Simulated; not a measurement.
In(NH2tBu)Me3 (C₇H₂₀InN). Charge 0, multiplicity 1. Geometry PBE-D4/def2-SVP; atoms count from 1.

```xyz
29

In   -0.392   -0.551    1.778
N     0.057    0.934   -0.135
C     0.348    0.519   -1.539
C     0.504    1.763   -2.433
C     1.649   -0.294   -1.527
C    -0.822   -0.345   -2.028
H    -0.775    1.543   -0.123
H     0.825    1.526    0.215
H    -0.425    2.371   -2.440
H     0.724    1.476   -3.481
H     1.336    2.409   -2.081
H     2.499    0.313   -1.150
H     1.554   -1.186   -0.878
H     1.904   -0.629   -2.551
H    -0.942   -1.245   -1.394
H    -1.777    0.219   -1.999
H    -0.652   -0.668   -3.073
C     1.482   -1.706    1.884
H     2.365   -1.058    1.709
H     1.503   -2.537    1.150
H     1.588   -2.148    2.896
C    -2.263   -1.512    1.113
H    -2.834   -1.864    1.997
H    -2.077   -2.389    0.460
H    -2.906   -0.796    0.563
C    -0.588    1.227    3.082
H    -1.399    1.901    2.735
H     0.355    1.810    3.133
H    -0.840    0.916    4.116
```

In the def2 sets In takes a core potential; there is no spin–orbit coupling. Single mean-field runs in def2-TZVP are fitted with def2-universal-jkfit.

Q: Estimate the Mulliken populations from the PBE0/def2-TZVP orbitals of the program.

A: 
```
atom  charge (e)
 In1        0.90
  N2       -0.51
  C3        0.08
  C4       -0.36
  C5       -0.37
  C6       -0.36
  H7        0.25
  H8        0.25
  H9        0.12
 H10        0.13
 H11        0.12
 H12        0.12
 H13        0.15
 H14        0.13
 H15        0.15
 H16        0.12
 H17        0.13
 C18       -0.75
 H19        0.13
 H20        0.13
 H21        0.14
 C22       -0.74
 H23        0.14
 H24        0.13
 H25        0.12
 C26       -0.74
 H27        0.12
 H28        0.12
 H29        0.14
```
Mulliken values depend strongly on the basis.

Q: And the Mayer bond orders between heavy atoms (over 0.3)?

A: In1–C18 0.81 (2.20 Å); In1–C22 0.81 (2.21 Å); In1–C26 0.80 (2.21 Å); N2–C3 0.88 (1.49 Å); C3–C4 1.01 (1.54 Å); C3–C5 1.01 (1.53 Å); C3–C6 1.01 (1.53 Å).
